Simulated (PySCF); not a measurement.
CF, charge +1, singlet, geometry from GFN2-xTB (a state made from the parent by changing its charge); PBE0/3-21G, frequencies in PySCF.

Here is a job for PySCF.
```python
from pyscf import gto, scf, dft
from pyscf.hessian import thermo

mol = gto.Mole()
mol.atom = '''
    C    -0.000000   -0.000000   -0.680223
    F     0.000000    0.000000    0.453482
'''
mol.basis = '3-21g'
mol.charge = 1
mol.spin = 0
mol.verbose = 3
mol.build()

mf = dft.RKS(mol)
mf.xc = 'pbe0'
mf.kernel()
hess = mf.Hessian().kernel()
freq = thermo.harmonic_analysis(mf.mol, hess)
print('frequencies / cm-1', freq['freq_wavenumber'].round(1))
th = thermo.thermo(mf, freq['freq_au'], 298.15, 101325)
thermo.dump_thermo(mf.mol, th)
```

Output, abridged:

```
converged SCF energy = -136.51508810616
frequencies / cm-1 [2101.3]
temperature 298.1500 [K]
pressure 101325.00 [Pa]
Rotational constants [GHz] inf 53.43357 53.43357
Symmetry number 1
Zero-point energy (ZPE) 0.00479 [Eh]   12568.576 [J/mol]
                           tot       elec      trans        rot        vib
Entropy [J/mol/K]       199.438      0.000    151.577     47.857      0.004
Cv [J/mol/K]             20.820      0.000     12.472      8.314      0.034
Cp [J/mol/K]             29.134      0.000     20.786      8.314      0.034
Internal energy [J/mol]                      3718.434   2478.956  12569.568
Internal energy [Eh]   -136.50794  -136.51509
Enthalpy [J/mol]                             6197.391   2478.956  12569.568
Enthalpy [Eh]          -136.50700
Gibbs free energy [J/mol]                  -38995.360 -11789.591  12568.478
Gibbs free energy [Eh] -136.52964
```
